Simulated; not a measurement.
Values are calculated unless marked as measured or tabulated.
Correlation energies from several functionals, in hartree. Species: K [Ar] 4s1; Xe [Xe]; In26+ [Ar] 3d5; No [Rn] 5f14 7s2; Ca2+ [Ar]. Level of theory: non-relativistic Kohn-Sham, exchange-only LDA, spin-polarised, spherical densities, point nucleus (a radial shooting solver on a logarithmic mesh with Libxc functionals). Every spin shell is full or empty, so the densities are truly spherical. Functionals are evaluated on that one density, not self-consistently.

PW92: K -1.4867; Xe -5.1757; In26+ -2.5960; No -10.970; Ca2+ -1.5113
PZ: K -1.4842; Xe -5.1763; In26+ -2.5861; No -10.984; Ca2+ -1.5085
Wigner: K -0.94673; Xe -2.8807; In26+ -1.1846; No -5.5265; Ca2+ -0.94653
Chachiyo: K -1.4606; Xe -5.1083; In26+ -2.5585; No -10.859; Ca2+ -1.4854
PBEsol: K -0.84717; Xe -3.2925; In26+ -1.3696; No -7.3586; Ca2+ -0.85707
LYP: K -0.78070; Xe -2.7448; In26+ -1.1881; No -5.6494; Ca2+ -0.78848
AM05: K -1.3513; Xe -4.8259; In26+ -2.3976; No -10.390; Ca2+ -1.3755
OP (B88): K -0.75162; Xe -2.6648; In26+ -1.1830; No -5.5637; Ca2+ -0.76730
revTPSS: K -0.74869; Xe -2.9506; In26+ -1.1970; No -6.6570; Ca2+ -0.75883
SCAN: K -0.72150; Xe -2.9059; In26+ -1.1736; No -6.6880; Ca2+ -0.72406

Run times: 5 timed runs behind this took 0.09 to 0.25 s of wall time each (median 0.1 s), on one thread (processor not recorded).
